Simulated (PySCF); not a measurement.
# Structure revision by computed shifts

A compound C5H9NSi gives the data below (simulated from a calculation) and was assigned the structure `N#CC/C=C/C[SiH3]`.

13C{1H} NMR (computed): δ 93.4 (C), 69.4 (CH), 13.9 (CH2), 9.1 (CH), 4.4 (CH).

1H NMR (400 MHz, computed): δ 5.16 (m, 1H), 4.81 (m, 1H), 1.57 (m, 1H), 1.13 (d, 1H), 1.01 (m, 1H), 0.54 (m, 1H), 0.03 (m, 1H), -0.32 (br s, 2H).

How the numbers were obtained: GIAO PBE0/pcSseg-1 shieldings, coordinates at the GFN2-xTB level, in PySCF (non-relativistic, one computed conformer, no solvent, fast rotation and ring inversion assumed for equivalent nuclei).

Referencing at the same level of theory: TMS for 1H (31.72 ppm) and 13C (186.93 ppm).

**Question.** Compare with the shifts computed for the proposed structure, pairing carbons in order of shift.

**Answer.** Mapped SMILES: `[N:1]#[C:2][CH2:3]/[CH:4]=[CH:5]/[CH2:6][SiH3:7]`. Hydrogens are named by the atom that carries them.

| atom | computed for proposal | given list | difference |
| --- | --- | --- | --- |
| C5 | 142.4 | 93.4 | +49.0 |
| C4 | 126.1 | 69.4 | +56.7 |
| C2 | 121.7 | 13.9 | +107.8 |
| C3 | 22.8 | 9.1 | +13.7 |
| C6 | 19.1 | 4.4 | +14.7 |

The rms difference is 59.4 ppm and the largest +107.8 ppm at C2 (nitrile carbon). The carbon types in order of shift don't match either: CH, CH, C, CH2, CH2 for the proposal against C, CH, CH2, CH, CH in the data. The proposal doesn't fit.

**Question.** Which isomer fits?

**Answer.** SMILES [C@@H]1(C#C)C[C@H]1[SiH2]N.

Carbon types of the structure: 1 × C, 3 × CH, 1 × CH2, leaving 4 H on heteroatoms. δC 93.4: alkyne carbon; sp carbons lie upfield of alkene carbons because the cylindrical π system leaves one tensor component strongly shielded. δC 69.4: terminal alkyne carbon; sp carbons lie upfield of alkene carbons because the cylindrical π system leaves one tensor component strongly shielded. δH 1.57, 1.01, 0.54, 0.03: hydrogen on a three-membered-ring carbon; cyclopropane-type protons are shielded by the ring. δH 1.13: hydrogen on a terminal alkyne carbon; it lies on the axis of the triple bond, in its shielding cone.

The data come from this structure; uniqueness wasn't tested.

OH/NH shifts are gas-phase values; hydrogen bonding in solution moves them, usually downfield. Shifts are as computed. Against solution values, carbons near 30 ppm lie about +3 ppm off and those near 130 ppm about +5 ppm. Of 1211 compounds with measured shifts, 218 miss one by over three times the rms of a fit or turn the order of signals round; such compounds aren't used in these exercises. No couplings were computed; multiplicities are counted from neighbouring protons, with m where these are inequivalent, close in shift, in a saturated or five-membered ring or joined by F or P, and br s for small geminal =CH2 splittings.

Run times: of two timed runs behind this (PBE0/pcSseg-1 NMR shielding; inputs of 16 atoms), the shorter needed 17 s of wall time and the longer 25 s, on one thread of AMD EPYC 9B45 (where recorded). Some hosts were shared with other jobs, which can slow a run.
